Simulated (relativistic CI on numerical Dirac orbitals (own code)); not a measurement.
## Forbidden lines of Bk XXII

These numbers are calculated, not measured: Dirac-Coulomb-Breit CI, orbitals from a KLI potential per configuration, model QED, unscaled Slater integrals (own radial code, finite nucleus).

Configuration list (outside the closed core [Kr] 4d10): 4f¹⁴5s²5p⁶5d⁸, 4f¹⁴5s²5p⁶5d⁷5f, 4f¹⁴5s²5p⁵5d⁹, 4f¹⁴5s²5p⁶5d⁷6s, 4f¹⁴5s²5p⁶5d⁷5g, 4f¹⁴5s5p⁶5d⁹, 4f¹⁴5s²5p⁵5d⁸5f, 4f¹⁴5s²5p⁶5d⁷6p, 4f¹⁴5s²5p⁶5d⁶5f6s, 4f¹⁴5s²5p⁶5d⁶6s6p, 4f¹⁴5s²5p⁶5d⁷6d, 4f¹⁴5s²5p⁵5d⁸5g, 4f¹⁴5s5p⁶5d⁸5f, 4f¹⁴5s²5p⁵5d⁸6s, 4f¹⁴5s²5p⁶5d⁷6f, 4f¹⁴5s²5p⁶5d⁷7p, 4f¹⁴5s²5p⁶5d⁷7f, 4f¹⁴5s²5p⁶5d⁷8p, 4f¹³5s²5p⁶5d⁹, 4f¹⁴5s²5p⁵5d⁸7s, 4f¹⁴5s²5p⁶5d⁶6s², 4f¹⁴5s²5p⁶5d⁵5f6s², 4f¹⁴5s²5p⁶5d⁵5g6s², 4f¹⁴5s²5p⁵5d⁶5f6s², 4f¹⁴5p⁶5d¹⁰, 4f¹⁴5p⁵5d¹⁰5f, 4f¹⁴5p⁶5d⁹6s, 4f¹⁴5p⁵5d¹⁰6s, 4f¹⁴5p⁵5d⁹5f6s. Double excitations out of closed p, d and f shells are left out; levels of such configurations are missing from the list, as are those of other unlisted configurations, and high levels can miss mixing partners. These lack a partner that the ground configuration has and come out too high: 4f¹⁴5s²5p⁵5d⁸5g, 4f¹⁴5s²5p⁵5d⁸7s.

```tsv
λ vac (nm)	Lower	Upper	Type	A (s⁻¹)	E lower (cm⁻¹)	E upper (cm⁻¹)
8.6071	4f¹⁴5s²5p⁶5d⁸ ³F4 [1]	4f¹⁴5s²5p⁶5d⁷6s ³F4 [64]	E2	2.01e+06	0	1161833
8.6541	4f¹⁴5s²5p⁶5d⁸ ³F4 [1]	4f¹⁴5s²5p⁶5d⁷6s ¹H5 [59]	E2	1.66e+06	0	1155517
8.6594	4f¹⁴5s²5p⁶5d⁸ ¹D2 [2]	4f¹⁴5s²5p⁶5d⁷6s ¹F3 [72]	E2	9.94e+06	17854	1172668
8.6652	4f¹⁴5s²5p⁶5d⁸ ¹D2 [2]	4f¹⁴5s²5p⁶5d⁷6s ³F2 [70]	E2	2.29e+06	17854	1171900
8.7024	4f¹⁴5s²5p⁶5d⁸ ³F4 [1]	4f¹⁴5s²5p⁶5d⁷6s ³P2 [54]	E2	1.13e+07	0	1149106
8.7192	4f¹⁴5s²5p⁶5d⁸ ³F4 [1]	4f¹⁴5s²5p⁶5d⁷6s ³H6 [53]	E2	9.58e+06	0	1146890
8.7414	4f¹⁴5s²5p⁶5d⁸ ¹D2 [2]	4f¹⁴5s²5p⁶5d⁷6s ³F4 [64]	E2	7.27e+06	17854	1161833
8.7869	4f¹⁴5s²5p⁶5d⁸ ³F4 [1]	4f¹⁴5s²5p⁶5d⁷6s ³F4 [48]	E2	3.59e+06	0	1138064
8.8076	4f¹⁴5s²5p⁶5d⁸ ³F4 [1]	4f¹⁴5s²5p⁶5d⁷6s ⁵P3 [45]	E2	6.17e+06	0	1135382
8.8610	4f¹⁴5s²5p⁶5d⁸ ³F4 [1]	4f¹⁴5s²5p⁶5d⁷6s ³G5 [40]	E2	7.30e+06	0	1128538
8.8688	4f¹⁴5s²5p⁶5d⁸ ¹D2 [2]	4f¹⁴5s²5p⁶5d⁷6s ³P1 [51]	E2	9.92e+06	17854	1145398
8.9323	4f¹⁴5s²5p⁶5d⁸ ³F4 [1]	4f¹⁴5s²5p⁶5d⁷6s ⁵F3 [37]	E2	1.79e+06	0	1119528
8.9462	4f¹⁴5s²5p⁶5d⁸ ¹D2 [2]	4f¹⁴5s²5p⁶5d⁷6s ⁵P2 [46]	E2	5.97e+06	17854	1135643
8.9963	4f¹⁴5s²5p⁶5d⁸ ³F4 [1]	4f¹⁴5s²5p⁶5d⁷6s ⁵F4 [34]	E2	4.34e+06	0	1111565
9.1432	4f¹⁴5s²5p⁶5d⁸ ¹D2 [2]	4f¹⁴5s²5p⁶5d⁷6s ⁵F4 [34]	E2	1.79e+06	17854	1111565
9.4727	4f¹⁴5s²5p⁶5d⁸ ³F4 [1]	4f¹⁴5s²5p⁶5d⁷6s ¹D2 [18]	E2	4.02e+06	0	1055663
9.5396	4f¹⁴5s²5p⁶5d⁸ ³F3 [4]	4f¹⁴5s²5p⁶5d⁷6s ¹H5 [59]	E2	3.25e+06	107257	1155517
9.5554	4f¹⁴5s²5p⁶5d⁸ ³P2 [5]	4f¹⁴5s²5p⁶5d⁷6s ³F2 [70]	E2	3.60e+06	125376	1171900
9.5595	4f¹⁴5s²5p⁶5d⁸ ³F4 [1]	4f¹⁴5s²5p⁶5d⁷6s ³D3 [17]	E2	6.26e+06	0	1046082
9.6282	4f¹⁴5s²5p⁶5d⁸ ³P1 [6]	4f¹⁴5s²5p⁶5d⁷6s ³F2 [70]	E2	4.13e+06	133281	1171900
9.6326	4f¹⁴5s²5p⁶5d⁸ ³F3 [4]	4f¹⁴5s²5p⁶5d⁷6s ³P1 [51]	E2	7.38e+06	107257	1145398
9.6357	4f¹⁴5s²5p⁶5d⁸ ¹D2 [2]	4f¹⁴5s²5p⁶5d⁷6s ¹D2 [18]	E2	6.67e+06	17854	1055663
9.6435	4f¹⁴5s²5p⁶5d⁸ ³P2 [5]	4f¹⁴5s²5p⁶5d⁷6s ³F3 [65]	E2	6.23e+06	125376	1162347
9.6546	4f¹⁴5s²5p⁶5d⁸ ¹G4 [7]	4f¹⁴5s²5p⁶5d⁷6s ¹F3 [72]	E2	6.87e+06	136896	1172668
9.6652	4f¹⁴5s²5p⁶5d⁸ ³F4 [1]	4f¹⁴5s²5p⁶5d⁷6s ³P2 [13]	E2	5.42e+06	0	1034636
9.7011	4f¹⁴5s²5p⁶5d⁸ ³F3 [4]	4f¹⁴5s²5p⁶5d⁷6s ³F4 [48]	E2	8.03e+06	107257	1138064
9.7176	4f¹⁴5s²5p⁶5d⁸ ³P1 [6]	4f¹⁴5s²5p⁶5d⁷6s ³F3 [65]	E2	1.97e+06	133281	1162347
9.7240	4f¹⁴5s²5p⁶5d⁸ ³F3 [4]	4f¹⁴5s²5p⁶5d⁷6s ⁵P2 [46]	E2	4.90e+06	107257	1135643
9.7264	4f¹⁴5s²5p⁶5d⁸ ³F3 [4]	4f¹⁴5s²5p⁶5d⁷6s ⁵P3 [45]	E2	4.24e+06	107257	1135382
9.7496	4f¹⁴5s²5p⁶5d⁸ ³P2 [5]	4f¹⁴5s²5p⁶5d⁷6s ³P0 [56]	E2	1.18e+07	125376	1151059
9.7567	4f¹⁴5s²5p⁶5d⁸ ¹G4 [7]	4f¹⁴5s²5p⁶5d⁷6s ³F4 [64]	E2	4.84e+06	136896	1161833
9.7682	4f¹⁴5s²5p⁶5d⁸ ³P2 [5]	4f¹⁴5s²5p⁶5d⁷6s ³P2 [54]	E2	7.12e+06	125376	1149106
9.7768	4f¹⁴5s²5p⁶5d⁸ ¹D2 [2]	4f¹⁴5s²5p⁶5d⁷6s ³P1 [16]	E2	1.37e+07	17854	1040683
9.7963	4f¹⁴5s²5p⁶5d⁸ ³F4 [1]	4f¹⁴5s²5p⁶5d⁷6s ³F4 [11]	E2	1.35e+07	0	1020799
9.8172	4f¹⁴5s²5p⁶5d⁸ ¹G4 [7]	4f¹⁴5s²5p⁶5d⁷6s ¹H5 [59]	E2	1.13e+07	136896	1155517
9.8349	4f¹⁴5s²5p⁶5d⁸ ¹D2 [2]	4f¹⁴5s²5p⁶5d⁷6s ³P2 [13]	E2	2.82e+06	17854	1034636
9.8442	4f¹⁴5s²5p⁶5d⁸ ³P1 [6]	4f¹⁴5s²5p⁶5d⁷6s ³P2 [54]	E2	5.40e+06	133281	1149106
9.8747	4f¹⁴5s²5p⁶5d⁸ ³P2 [5]	4f¹⁴5s²5p⁶5d⁷6s ³F4 [48]	E2	3.48e+06	125376	1138064
9.8788	4f¹⁴5s²5p⁶5d⁸ ³F3 [4]	4f¹⁴5s²5p⁶5d⁷6s ⁵F3 [37]	E2	5.12e+06	107257	1119528
9.9009	4f¹⁴5s²5p⁶5d⁸ ³P2 [5]	4f¹⁴5s²5p⁶5d⁷6s ⁵P3 [45]	E2	1.55e+06	125376	1135382
9.9546	4f¹⁴5s²5p⁶5d⁸ ³F4 [1]	4f¹⁴5s²5p⁶5d⁷6s ⁵F5 [10]	E2	2.76e+06	0	1004564
9.9706	4f¹⁴5s²5p⁶5d⁸ ¹D2 [2]	4f¹⁴5s²5p⁶5d⁷6s ³F4 [11]	E2	4.07e+06	17854	1020799
9.9883	4f¹⁴5s²5p⁶5d⁸ ¹G4 [7]	4f¹⁴5s²5p⁶5d⁷6s ³F4 [48]	E2	1.99e+06	136896	1138064
10.041	4f¹⁴5s²5p⁶5d⁸ ³P0 [3]	4f¹⁴5s²5p⁶5d⁷6s ¹D2 [18]	E2	4.52e+06	59759	1055663
10.139	4f¹⁴5s²5p⁶5d⁸ ³P1 [6]	4f¹⁴5s²5p⁶5d⁷6s ⁵F3 [37]	E2	1.59e+06	133281	1119528
```

Terms are leading LS components. Brackets give the number of a level in order of energy, since labels repeat. The list gives strong lines, with weight on those to low levels, among the lowest 400 of 6996 levels, so that lines to higher ones, which can be the strongest, are missing. Levels whose partners in the same complex of configurations lie outside the list can be far off, and so can their lines. Rates are taken at the computed energies, electric ones in the length gauge.

At this charge energies of transitions that change n are usually good to better than 1 %, and those within a shell (Δn = 0) to a few per cent. Terms inside the open d or f shell come out 10 to 20 % too wide with unscaled integrals.

LS names give the leading component of a level, which can be under half, so a name can repeat, a term be missing and a line seem to break the LS rules.

Timing: the run behind this took 12 s of wall time on one thread of AMD EPYC 7R43 (Zen 3). The host was shared, so the time is rough.
